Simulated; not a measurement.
Program: an electronic-structure code. Geometries: PBE0-D4/def2-TZVP. ΔE: electronic, gas phase. CCSD(T)/CBS is the MP2 limit (def2-TZVPP, def2-QZVPP) plus CCSD(T) − MP2 in def2-TZVPP, frozen cores. Functionals use def2-TZVPP. B3LYP here is the variant with VWN-RPA as its local correlation; programs differ in this. One conformer a species, not always the lowest.

Consider the ligand exchange at the Si–N bond: `CN([SiH2]F)[SiH](O)O` + `C[SiH2]N` → `C[SiH2]N[SiH2]F` + `CN[SiH](O)O`.

Problem. Is it downhill or uphill in electronic energy at CCSD(T)/CBS, and by how much? (Estimate.)

Solution. The calculation gave: Downhill: ΔE = -10.1 kJ/mol.

Problem. What do these levels give: PBE0-D4, B3LYP-D4, ωB97X-V, ωB97M-V, B3LYP, MP2/def2-TZVPP, SCS-MP2/def2-TZVPP, CCSD(T)/def2-TZVPP, HF/def2-QZVPP, SCS-MP2/def2-QZVPP, MP2/CBS(def2), CCSD/CBS(def2)? (Estimate.)

Solution. The program gave: PBE0-D4 -9.6, B3LYP-D4 -9.8, ωB97X-V -9.2, ωB97M-V -8.0, B3LYP -15.5, MP2/def2-TZVPP -8.3, SCS-MP2/def2-TZVPP -10.5, CCSD(T)/def2-TZVPP -9.0, HF/def2-QZVPP -20.1, SCS-MP2/def2-QZVPP -11.3, MP2/CBS(def2) -9.4, CCSD/CBS(def2) -12.1 kJ/mol.

Largest T1 diagnostic among the species: 0.012.

The D4 term adds +5.7 kJ/mol with B3LYP and +3.1 kJ/mol with PBE0; it sums over pairs of atoms, weighted by their polarisabilities, and B3LYP, whose exchange is more repulsive, gets the larger term. In def2-TZVPP, CCSD(T) changes the Hartree–Fock value by +10.8 kJ/mol (the triples alone add +2.1 kJ/mol) and MP2 changes it by +11.4 kJ/mol.

Wall-clock times of runs on species here (10 to 15 atoms): PBE0-D4/def2-TZVPP single point (4 runs), 2.5 to 15 s each on 2 to 4 threads, plus one NVIDIA H100 GPU for one of the runs; CCSD(T)/def2-TZVPP single point (4 runs), 17 s to 4.8 min each on 2 to 4 threads, plus one NVIDIA H100 GPU for one of the runs. They ran on AMD EPYC 7R13 or Arm Neoverse V1 (where recorded). Some hosts and some GPUs were shared with other jobs. The program was a development build.
